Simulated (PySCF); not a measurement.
Species: C10H15N.
Bonds: C1–C2 (double), C2–C3, C3–C4 (double), C4–C5, C5–C6, C6–C7, C7–N8, N8–C9, C9–C10, C10–C11, C3–N8, C9–C11. Hydrogens: H12, H13 on C1; H14 on C2; H15 on C4; H16, H17 on C5; H18, H19 on C6; H20, H21 on C7; H22 on C9; H23, H24 on C10; H25, H26 on C11.

Method: PBE0-D3(BJ)/def2-SVP geometry optimisation, gas phase (PySCF 2.14.0); density fitting, grid level 1; the optimiser is geomeTRIC in internal coordinates, started from a GFN2-xTB structure with every atom displaced at random (about 0.01 Å).

Geometry at step 1:
```
atom  x, y, z in Å
C1      2.7440   -1.4768    0.1481
C2      1.6592   -1.1231   -0.5451
C3      0.9014    0.1182   -0.2954
C4      1.5259    1.3119   -0.1732
C5      0.8278    2.5935    0.1436
C6     -0.5988    2.3155    0.5971
C7     -1.2463    1.2521   -0.2768
N8     -0.4964    0.0149   -0.2174
C9     -1.1770   -1.1825   -0.5689
C10    -0.9752   -2.4062    0.2723
C11    -2.2676   -1.6612    0.3476
H12     3.3104   -2.3868   -0.1150
H13     3.1363   -0.8451    0.9526
H14     1.2655   -1.7942   -1.3180
H15     2.6276    1.3201   -0.2892
H16     0.8257    3.2681   -0.7358
H17     1.3761    3.1446    0.9262
H18    -0.5924    1.9410    1.6347
H19    -1.2118    3.2344    0.5864
H20    -2.2663    1.0392    0.0712
H21    -1.3178    1.6201   -1.3250
H22    -1.3490   -1.3513   -1.6432
H23    -0.2766   -2.3117    1.1126
H24    -0.9459   -3.3744   -0.2343
H25    -3.1591   -2.1075   -0.1103
H26    -2.4617   -1.0703    1.2470
```

Q: What forces act on the atoms?

A: 
```
atom  Fx (eV/Å)  Fy (eV/Å)  Fz (eV/Å)
  C1      0.439     -0.223     -0.254
  C2     -0.213      0.056      0.120
  C3     -0.547     -0.074     -0.132
  C4      0.912      0.014      0.032
  C5     -0.134      0.014     -0.104
  C6     -0.139      0.112      0.065
  C7      0.113     -0.088     -0.105
  N8      0.324      0.038      0.084
  C9      0.034      0.135      0.106
 C10      0.171     -0.056      0.136
 C11     -0.216     -0.082     -0.103
 H12     -0.188      0.267      0.153
 H13     -0.060     -0.073     -0.003
 H14      0.078      0.033      0.003
 H15     -0.531     -0.004      0.042
 H16      0.007     -0.040      0.025
 H17      0.012     -0.007      0.028
 H18      0.010      0.024     -0.007
 H19      0.065     -0.096     -0.005
 H20     -0.076      0.033     -0.034
 H21     -0.029     -0.011      0.069
 H22     -0.010     -0.028     -0.059
 H23     -0.132     -0.007     -0.125
 H24     -0.017     -0.005      0.009
 H25      0.103      0.064      0.076
 H26      0.027      0.004     -0.019
```

The largest, 0.91 eV/Å, acts on C4; the rms over all components is 0.175 eV/Å. The forces sum to zero within rounding, as they must for an isolated molecule in no field.

Q: Give the force on C4 in Eh/bohr and in nN.

A: 0.912 eV/Å ÷ 51.422 = 0.01774 Eh/bohr, and 0.912 eV/Å × 1.602 = 1.46 nN.

Q: How far is this geometry from the end of the optimisation?

A: 0.026 eV above it, and 0.073 Å rms away after alignment. The bonds farthest from their final lengths, with half the difference of the two atoms' forces along the bond (positive lengthens):

| bond | now (Å) | final (Å) | force along bond (eV/Å) |
| --- | --- | --- | --- |
| C4–H15 | 1.108 | 1.091 | -0.72 |
| C1–H12 | 1.104 | 1.093 | -0.41 |
| C3–N8 | 1.404 | 1.396 | -0.43 |
| C10–H23 | 1.097 | 1.092 | -0.19 |
| C11–H25 | 1.097 | 1.093 | -0.20 |
| C3=C4 | 1.353 | 1.356 | +0.38 |

The angle farthest from its final value is C1–C2–C3, 123.5° against 124.5°.

Of the 2 listed bonds off by 0.010 Å or more, this force points towards the final length in 2.

The cost below is that of the whole optimisation. Time: 2.2 min wall, 5.6 min CPU; peak memory 1.3 GiB. Hardware: AMD EPYC 7B13, 2 threads, shared host with 64 logical CPUs at a one-minute load of 10.
